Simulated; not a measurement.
Pulling on the C5–H7 bond in CH7BO (SMILES B.CO) (multiplicity 1 held, fragments rigid). Energies count from the point at 1.090 Å.
Geometry at that point (charge 0, multiplicity 1):
| atom | x (Å) | y (Å) | z (Å) |
|---|---|---|---|
| B | -1.2861 | -0.2823 | -0.5995 |
| H | -1.7088 | -0.7520 | 0.4302 |
| H | -1.5722 | 0.8701 | -0.7846 |
| H | -1.3685 | -1.0016 | -1.5600 |
| C | 0.7950 | 0.5093 | 0.8131 |
| O | 0.3680 | -0.2163 | -0.3603 |
| H | 0.3460 | 0.0755 | 1.7062 |
| H | 0.4384 | 1.5256 | 0.6783 |
| H | 1.8823 | 0.4912 | 0.8649 |
| H | 0.6992 | -1.1226 | -0.3330 |

Signs of static correlation in cc-pVDZ, with CASSCF(2,2), from runs.

| R (Å) | T1 of restricted CCSD | ⟨S²⟩ of UHF | largest double amplitude of restricted CCSD | weight of the CASSCF reference in MRCISD | CASSCF natural occupations |
|---|---|---|---|---|---|
| 0.872 | 0.009 | 0.000 | 0.032 | 0.885 | 1.99 0.01 |
| 0.981 | 0.009 | 0.000 | 0.033 | 0.885 | 1.99 0.01 |
| 1.090 | 0.009 | 0.000 | 0.033 | 0.884 | 1.98 0.02 |
| 1.199 | 0.009 | 0.000 | 0.033 | 0.884 | 1.97 0.03 |
| 1.308 | 0.009 | 0.000 | 0.033 | 0.884 | 1.96 0.04 |
| 1.471 | 0.010 | 0.000 | 0.040 | 0.884 | 1.94 0.06 |
| 1.635 | 0.011 | 0.000 | [?] | 0.884 | 1.91 0.09 |
| 1.907 | 0.014 | 0.558 | 0.200 | 0.884 | 1.82 0.18 |
| 2.179 | 0.018 | 0.808 | 0.309 | 0.884 | 1.70 0.30 |
| 2.506 | 0.025 | 0.930 | 0.438 | 0.884 | 1.51 0.49 |
| 2.942 | [?] | 0.985 | 0.598 | 0.884 | 1.30 0.70 |
| 3.487 | 0.039 | 1.002 | 0.744 | 0.884 | 1.14 0.86 |

### Question
Fill in the missing entries.

### Answer

- 1.635, largest double amplitude of restricted CCSD: 0.105
- 2.942, T1 of restricted CCSD: 0.033

Doubts at one or more of the structures used: a restricted determinant that unrestricted orbitals would lower (R-CCSD(T)/cc-pVDZ); other coupled-cluster roots lie near (R-CCSD(T)/cc-pVDZ); a spin-contaminated determinant (U-CCSD(T)/cc-pVDZ); T1 above 0.05 (U-CCSD(T)/cc-pVDZ).
